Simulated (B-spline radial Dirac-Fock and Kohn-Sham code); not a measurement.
**Conversion-electron coefficients: Fm, 50 keV**

Z = 100 (fermium), transition energy 50 keV. The computed values come from a radial finite-basis atomic code: a Dirac-Hartree-Slater potential of the neutral atom with a Latter tail (no hole, which puts coefficients of high multipoles low close above an edge), finite nucleus with surface currents. The K shell is not open to conversion at this energy. Subshells that would emit electrons below 1 keV are left out.

```csv
subshell,electron energy (keV),E2,E5,M2,M3,M4
L1,22.38,12.2,26800,1630,19900,166000
L2,23.21,289,2.11e+06,109,1160,10200
L3,29.11,218,1.89e+06,712,103000,3.44e+06
M1,42.82,3.98,43400,479,9030,142000
M2,43.22,80.4,2.31e+06,40.3,700,11100
M3,44.61,63.8,1.12e+06,218,35800,1.63e+06
M4,45.24,1.08,5.09e+06,4.33,502,25800
M5,45.51,0.530,4.37e+06,0.152,763,289000
N1,48.07,1.22,19300,142,2920,51500
N2,48.26,23.0,869000,12.2,234,4150
N3,48.64,18.3,379000,63.1,10700,521000
N4,48.94,0.344,1.87e+06,1.44,174,9490
N5,49.01,0.159,1.58e+06,0.0490,257,100000
N6,49.40,0.00365,39700,0.00134,0.930,264
N7,49.42,0.00390,54000,0.000547,0.0296,176
total,,725,2.30e+07,3490,189000,6.61e+06
```

Q: For a pure M2 transition, what fraction of decays emits a photon?

A: 1/(1 + α) = 0.000287 with the total α = 3490; the total includes the outer subshells that are not listed.
